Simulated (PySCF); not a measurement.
CH₇NSi₂, SMILES C1N[SiH2][SiH2]1. Atoms are numbered in the order given.

```xyz
11

C     -1.2477    -0.7647     0.0000
N     -1.1361     0.7023     0.0000
Si     0.5416     1.1898     0.0000
Si     0.6504    -1.1501     0.0000
H     -1.7671    -1.1659    -0.8914
H     -1.7671    -1.1659     0.8914
H     -1.9886     1.2542     0.0000
H      1.0003     1.9675     1.1961
H      1.0003     1.9675    -1.1961
H      1.1366    -1.8704     1.2130
H      1.1366    -1.8704    -1.2130
```

The structure is a stationary point at B3LYP-D3(BJ)/def2-SVP. The structure was generated by enumeration, and PubChem lists no compound with its InChIKey, so it may never have been made.

Level of theory: PBE/def2-TZVP (PySCF).

ESP charges are fitted to the potential on shells at 1.4 to 2.0 van der Waals radii. Atomic charges (e):

| atom | Löwdin | Mulliken | IAO | meta-Löwdin | ESP fit |
|---|---|---|---|---|---|
| C1 | -0.43 | -0.18 | -0.40 | -0.32 | -0.12 |
| N2 | -0.10 | -0.37 | [?] | -0.55 | -0.48 |
| Si3 | 0.08 | 0.19 | 0.57 | 0.45 | 0.26 |
| Si4 | 0.20 | 0.07 | [?] | 0.31 | 0.10 |
| H5 | 0.12 | 0.10 | [?] | 0.11 | 0.08 |
| H6 | 0.12 | 0.10 | [?] | 0.11 | 0.08 |
| H7 | 0.15 | 0.19 | 0.25 | 0.22 | 0.30 |
| H8 | -0.04 | -0.04 | -0.13 | -0.10 | -0.08 |
| H9 | -0.04 | -0.04 | -0.13 | -0.10 | -0.08 |
| H10 | -0.03 | -0.01 | [?] | -0.07 | -0.04 |
| H11 | -0.03 | -0.01 | [?] | -0.07 | -0.04 |

Q: Complete the blanks. (An estimate is asked for; the answer gives what the named calculation found.)

A: 
- N2, IAO: -0.65
- Si4, IAO: 0.41
- H5, IAO: 0.13
- H6, IAO: 0.13
- H10, IAO: -0.09
- H11, IAO: -0.09

Computed Mayer and Wiberg (Löwdin basis) orders of the bonds:
```
bond     Mayer  Wiberg
-------  -----  ------
C1–N2     1.00    1.36
N2–Si3    1.19    1.43
C1–Si4    0.95    1.11
Si3–Si4   0.96    1.07
C1–H5     0.94    0.89
C1–H6     0.94    0.89
N2–H7     0.90    0.92
Si3–H8    0.90    0.94
Si3–H9    0.90    0.94
Si4–H10   0.93    0.94
Si4–H11   0.93    0.94
```
